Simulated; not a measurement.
All-electron atom: Am III in [Rn] 5f6.75 6d0.25 (fractional occupations, a model configuration).

Method: scalar-relativistic Kohn-Sham, PBE, spin-unpolarised, spherical densities, finite nucleus; Fermi nuclear charge, rms radius 5.9048 fm; computed with a radial shooting solver on a logarithmic mesh with Libxc functionals.

Energy parts (Ry):
total: -60730.7809
kinetic: 72310.9409
electron-nucleus: -154455.3105
Hartree: 22413.2178
exchange-correlation: -999.6291

Orbitals (lengths in bohr, moments of r in powers of bohr; <r^-3> diverges for s and p1/2):
| orbital | occ. | eigenvalue (Ry) | <r> | <r^4> | <1/r> | <r^-3> |
|---|---|---|---|---|---|---|
| 1s | 2 | -9217.791 | 0.01301 | 1.650e-07 | 130.0 | - |
| 2s | 2 | -1745.951 | 0.05460 | 0.00002222 | 30.67 | - |
| 2p | 6 | -1434.999 | 0.05131 | 0.00002089 | 25.17 | 54500 |
| 3s | 2 | -446.1609 | 0.1409 | 0.0007820 | 11.27 | - |
| 3p | 6 | -360.4619 | 0.1459 | 0.0009550 | 9.738 | 13390 |
| 3d | 10 | -289.4954 | 0.1329 | 0.0007405 | 9.000 | 1444 |
| 4s | 2 | -116.5436 | 0.3041 | 0.01553 | 4.932 | - |
| 4p | 6 | -88.56954 | 0.3288 | 0.02189 | 4.305 | 3581 |
| 4d | 10 | -61.59717 | 0.3405 | 0.02723 | 3.888 | 354.3 |
| 4f | 14 | -33.47473 | 0.3338 | 0.02975 | 3.548 | 80.31 |
| 5s | 2 | -26.97888 | 0.6263 | 0.2686 | 2.249 | - |
| 5p | 6 | -18.18852 | 0.7065 | 0.4468 | 1.931 | 878.4 |
| 5d | 10 | -9.24817 | 0.8239 | 0.8973 | 1.611 | 71.71 |
| 5f | 6.75 | -1.24476 | 1.307 | 10.13 | 1.030 | 7.415 |
| 6s | 2 | -4.78785 | 1.384 | 6.580 | 0.9542 | - |
| 6p | 6 | -2.72734 | 1.723 | 16.70 | 0.7480 | 135.4 |
| 6d | 0.25 | -0.99214 | 2.728 | 121.9 | 0.4623 | 5.057 |

The highest occupied level is 6d at -13.499 eV. The electron density at the nucleus is 8.752e+06 e/bohr^3 (large components only). Summed over all electrons, <r^2> = 57.22 bohr^2, which gives a Langevin (diamagnetic) susceptibility term of -45.3 x 10^-6 cm^3/mol.

Run time: the calculation behind this took 0.24 s of wall time on one thread (processor not recorded).
